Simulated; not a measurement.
Reactions of CH9BSSi2, SMILES `BC([SiH3])S[SiH3]`.

Gas-phase electronic energies from the program, PBE0-D4/def2-TZVP geometries. CCSD(T)/CBS adds triple-zeta CCSD(T) − MP2 to the extrapolated MP2 energy (def2 sets, frozen cores). This one scheme is used for every species, atoms too. Open shells (•) are unrestricted, without spin–orbit coupling. Spin–orbit coupling would lower the free atoms: a little for B, C, S, Si. Each species was taken in one conformer, which may not be the lowest.

| reaction | CCSD(T)/CBS(def2) (eV) |
| --- | --- |
| `BC([SiH3])S[SiH3]` + CH₃OH → `BC([SiH3])OC` + `[SiH3]S` | 0.47 |
| `BC([SiH3])S[SiH3]` + HCl → `BC([SiH3])Cl` + `[SiH3]S` | ? |
| `BC([SiH3])S[SiH3]` → B• + C• + 9 H• + S• + 2 Si• | 46.88 |
| `BC([SiH3])S[SiH3]` + NH₃ → `NC([SiH3])S[SiH3]` + BH₃ | 1.04 |

(1) Fill in the missing values. (Estimate.)

Largest T1 diagnostic: 0.014, for B•.

Answers

(1) The program gave: `BC([SiH3])S[SiH3]` + HCl → `BC([SiH3])Cl` + `[SiH3]S`: +0.20 eV.

Wall-clock times of runs on species here: PBE0-D4/def2-TZVP vibrational analysis (6 runs), 1.5 s to 4.4 min each. They ran on 2 threads of AMD EPYC 7R13 or Intel Xeon Platinum 8259CL (where recorded). Some shared hosts; development build.
